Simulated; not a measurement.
Consider the ligand exchange at the Al–F bond: `[OH][Al]([OH])[F]` + CH₃OH → `C[O][Al]([OH])[OH]` + H–F.

Computed with an electronic-structure code on PBE0-D4/def2-TZVP structures; ΔE is electronic, products minus reactants. CCSD(T)/CBS is the MP2 limit (def2-TZVPP, def2-QZVPP) plus CCSD(T) − MP2 in def2-TZVPP, frozen cores. This one scheme is used for every species. Functionals use def2-TZVPP. HSE06 is defined as in plane-wave codes. One conformer a species, not always the lowest.

Question: Is it downhill or uphill in electronic energy at CCSD(T)/CBS, and by how much? (An estimate is asked.)

Answer: Computed: Uphill: ΔE = +11.6 kcal/mol.

Question: What do these levels give: revPBE-D4, BLYP-D4, PBE0-D4, r2SCAN, r2SCAN0, HSE06, CAM-B3LYP, LC-ωPBE, MP2/def2-SVP, CCSD(T)/def2-TZVPP, MP2/def2-QZVPP, CCSD/CBS(def2)? (Best estimate.)

Answer: Computed: revPBE-D4 11.8, BLYP-D4 12.0, PBE0-D4 11.7, r2SCAN 12.7, r2SCAN0 12.4, HSE06 12.4, CAM-B3LYP 12.9, LC-ωPBE 12.7, MP2/def2-SVP 12.3, CCSD(T)/def2-TZVPP 11.6, MP2/def2-QZVPP 11.5, CCSD/CBS(def2) 11.9 kcal/mol.

Largest T1 diagnostic among the species: 0.012.

Leaving LDA and LC-ωPBE aside and taking each functional with its dispersion term where it has one, the values, not all of them listed here, spread over 1.5 kcal/mol, from HSE06-D4 to B97M-V. LDA lies −1.8 kcal/mol from PBE without D4. From BLYP to BHLYP (50 % exact exchange), in def2-TZVPP and without D4, ΔE moves by −0.8 kcal/mol. In def2-TZVPP, CCSD(T) changes the Hartree–Fock value by −1.7 kcal/mol (the triples alone add −0.3 kcal/mol) and MP2 changes it by −2.0 kcal/mol.

Wall times of runs on species here (2 to 10 atoms): revPBE-D4/def2-TZVPP single point (4 runs), 0.15 to 1.6 s each; PBE0-D4/def2-TZVPP single point (4 runs), 0.15 to 3.2 s each; PBE0-D4/def2-TZVP relaxation (4 runs), 0.76 to 32 s each; PBE0-D4/def2-TZVP vibrational analysis (4 runs), 1.2 s to 1.9 min each. They ran on 2 to 4 threads of Arm Neoverse V1 (where recorded). Some hosts were shared, and the program was a development build.
